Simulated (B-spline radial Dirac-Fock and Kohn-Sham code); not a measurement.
# Bk⁷⁺: non-radiative channels of the 3p1/2 vacancy

System: the Bk⁷⁺ ion, configuration [Rn] 5f4.

These are calculated numbers from a radial finite-basis atomic code; the model is independent-particle radiative and Coulomb Auger rates from relativistic LDA hole-state orbitals, with Dirac-Fock energies. Kinetic energies are configuration averages from the vacuum level; the two-hole energies are estimated from single-hole states.

```
transition  kinetic energy (eV)  width (meV)  share (%)
   M2-M4N2                42.80          850        5.5
   M2-M3N5                85.15          314        2.0
   M2-M5N2                267.8          953        6.2
   M2-M4N3                362.0          491        3.2
   M2-M3N6                473.0          474        3.1
   M2-M3N7                489.6          373        2.4
   M2-M4N4                657.5          275        1.8
   M2-M4N5                713.5          493        3.2
   M2-M4N6               1105.2         2700       17.6
   M2-M4N7               1118.5         4270       27.8
   M2-M4O1               1235.5          212        1.4
   M2-M4O2               1314.3          177        1.2
   M2-N2N4               3458.3          163        1.1
   M2-N2N5               3509.5          252        1.6
   M2-N2N7               3913.1          170        1.1
   M2-N6N7               4970.1          178        1.2
```

Coster-Kronig rates are the weakest part of this model and often come out 1.5 to 2.5 times too large. The listed channels hold 80 % of the non-radiative rate. Summed by principal shells, of 15.3 eV in all: MMN 77.4 %, MMO 9.1 %, MNN 9.1 %, MNO 2.6 %, MMP 1.2 %, MNP 0.4 %.
